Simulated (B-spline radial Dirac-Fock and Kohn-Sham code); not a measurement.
**What relativity does to the binding energies of Rn⁺**

System: radon as Rn⁺ in the configuration [Xe] 4f14 5d10 6s2 6p5.

Both columns are ΔSCF binding energies of the configuration average from a radial B-spline solver: non-relativistic Hartree-Fock with a point nucleus, and Dirac-Fock with a finite nucleus and the Coulomb interaction alone, averaged over the two j levels with weights 2j+1.

| shell | Hartree-Fock (eV) | Dirac-Fock (eV) | shift (eV) | shift (%) |
| --- | --- | --- | --- | --- |
| 1s | 87826.3 | 98990.1 | +11163.82 | +12.71 |
| 2s | 15110.9 | 18149.1 | +3038.17 | +20.11 |
| 2p | 14556.3 | 15590.4 | +1034.15 | +7.10 |
| 3s | 3746.4 | 4515.8 | +769.41 | +20.54 |
| 3p | 3479.9 | 3771.2 | +291.30 | +8.37 |
| 3d | 2987.7 | 2959.2 | -28.55 | -0.96 |
| 4s | 919.5 | 1118.9 | +199.42 | +21.69 |
| 4p | 798.9 | 868.8 | +69.89 | +8.75 |
| 4d | 576.8 | 564.5 | -12.27 | -2.13 |
| 4f | 270.9 | 242.3 | -28.63 | -10.57 |
| 5s | 192.7 | 233.1 | +40.47 | +21.00 |
| 5d | 68.97 | 62.79 | -6.18 | -8.96 |
| 6s | 31.13 | 36.77 | +5.64 | +18.12 |
| 6p | 19.38 | 19.80 | +0.42 | +2.15 |

Relativity binds 1s, 2s, 2p, 3s, 3p, 4s, 4p, 5s, 6s, 6p more strongly, among those listed most of all 4s in relative terms, and 3d, 4d, 4f, 5d more weakly, because the contracted s and p shells screen the nucleus better.

Values without a named source are computed, but for edge energies of neutral atoms, which are taken from tables.
